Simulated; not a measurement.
C2H7GaOSi, SMILES `C[C](=O)[GaH][SiH3]`, charge 0, multiplicity 1.

Question: Give a relaxed structure at PBE0-D4/def2-TZVP. (Estimate.)

Answer: the program gave:
Z-matrix (Å, degrees):
```
C
C 1 1.490
H 1 1.094 2 109.1
H 1 1.092 2 111.3 3 122.0
H 1 1.094 2 109.0 3 -116.1
O 2 1.220 1 122.6 3 -122.1
Ga 2 1.994 1 138.2 3 58.1
Si 7 2.406 2 117.5 1 98.5
H 7 1.569 2 115.7 1 -95.1
H 8 1.489 7 112.6 2 125.6
H 8 1.492 7 108.9 2 -115.3
H 8 1.488 7 111.5 2 3.3
```
This is one stationary point; other conformers may exist.

Wall time of a run on this molecule: PBE0-D4/def2-TZVP vibrational analysis, 4 min. It ran on 4 threads of Arm Neoverse V2. Shared host; development build.
